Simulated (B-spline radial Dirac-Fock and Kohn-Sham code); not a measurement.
# Photoelectron lines of Pa³⁺ at 80 eV

System: protactinium as Pa³⁺, [Rn] 5f2.

Input file task.json (cfg lists n, l and occupation; rrms is the nuclear radius in fm):

```json
{"items": [{
  "Z": 91,
  "q": 3,
  "cfg": [[1, 0, 2], [2, 0, 2], [2, 1, 6], [3, 0, 2], [3, 1, 6], [3, 2, 10], [4, 0, 2], [4, 1, 6], [4, 2, 10], [4, 3, 14], [5, 0, 2], [5, 1, 6], [5, 2, 10], [5, 3, 2], [6, 0, 2], [6, 1, 6]],
  "A": 231,
  "rrms": 5.6995,
  "do": ["binding", "quiet", "photo", "scan"],
  "hv": [40.81, 80, 400, 413.0, 1000, 1070.0, 2160.0, 6140.0, 13000.0, 17479.3, 30000, 41000.0, 100000, 120000.0, 134000.0, 200000]
}]}
```

Command: `python xray_run.py task.json out`

The computed values come from an atomic code on a B-spline grid: independent-particle photoionisation in a Dirac-Hartree-Slater potential with a Latter tail, all multipoles, thresholds from Dirac-Fock ΔSCF. The asymmetry parameter β is from the dipole term alone. Kinetic energies are from the vacuum level. Open shells are spread statistically over j, without multiplet splitting.

| subshell | electrons | binding (eV) | kinetic (eV) | σ (kb) | β |
| --- | --- | --- | --- | --- | --- |
| 5f5/2 | 0.86 | 28.54 | 51.46 | 1040 | 0.50 |
| 5f7/2 | 1.14 | 27.92 | 52.08 | 1310 | 0.52 |
| 6s | 2 | 76.21 | 3.79 | 93.4 | -0.85 |
| 6p1/2 | 2 | 55.44 | 24.56 | 526 | 1.73 |
| 6p3/2 | 4 | 46.58 | 33.42 | 445 | 0.66 |

Branching ratios of the spin-orbit partners (statistical value in brackets): 5f 1.26 (1.33), 6p 0.85 (2.00).

At such low photon energies correlation between channels can change these cross sections by tens of per cent.
